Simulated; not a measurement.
Intended: Cl4Si (SMILES Cl[Si](Cl)(Cl)Cl), singlet, geometry from GFN2-xTB, B3LYP/3-21G.

The input:
Input:
```yaml
crystal:
  periodic: [false, false, false]
  atoms:
    - {symbol: Si, position_ang: [-0.00000000, 0.00000000, 0.00000000]}
    - {symbol: Cl, position_ang: [1.15408739, 1.15122039, 1.18326052]}
    - {symbol: Cl, position_ang: [-1.18855309, -1.15744030, 1.14236817]}
    - {symbol: Cl, position_ang: [1.17148700, -1.16838046, -1.14884152]}
    - {symbol: Cl, position_ang: [-1.13702131, 1.17460038, -1.17678717]}
basis:
  gaussian:
    orbitals: 3-21G.json
hamiltonian:
  xc: b3llyp
```
The basis file holds 3-21G in the JSON format of the Basis Set Exchange.

The log (banner, timings and long lists left out):

```
Error: YAML parse error: error: line 13 column 7: hamiltonian.xc: unknown variant `b3llyp`, expected one of `lda`, `lda-pw`, `pw92`, `pbe`, `pbesol`, `rpbe`, `revpbe`, `blyp`, `pbe0`, `revpbe0`, `b3lyp`, `b3lyp5`, `hse06`, `wpbeh`, `hiss`, `lc_wpbe`, `cam_b3lyp`, `hf`, `r2scan`, `r2scanh`, `r2scan0`, `r2scan50`
  --> <input>:13:7
   |
11 |     orbitals: 3-21G.json
12 | hamiltonian:
13 |   xc: b3llyp
   |       ^ hamiltonian.xc: unknown variant `b3llyp`, expected one of `lda`, `lda-pw`, `pw92`, `pbe`, `pbesol`, `rpbe`, `revpbe`, `blyp`, `pbe0`, `revpbe0`, `b3lyp`, `b3lyp5`, `hse06`, `wpbeh`, `hiss`, `lc_wpbe`, `cam_b3lyp`, `hf`, `r2scan`, `r2scanh`, `r2scan0`, `r2scan50`
```

Task: Find the mistake and give the fix.

Result: The functional is misspelt as b3llyp. The program stops before any SCF cycle: `Error: YAML parse error: error: line 13 column 7: hamiltonian.xc: unknown variant 'b3llyp', expected one of 'lda', 'lda-pw', 'pw92', 'pbe', 'pbesol', 'rpbe', 'revpbe', 'blyp', 'pbe0', 'revpbe0', 'b3lyp', 'b3lyp5', 'hse06', 'wpbeh', 'hiss', 'lc_wpbe', 'cam_b3ly`. Mend: type b3lyp.
Input:
```diff
 hamiltonian:
-  xc: b3llyp
+  xc: b3lyp
```
The mended run converges to -2120.08431 Eh.
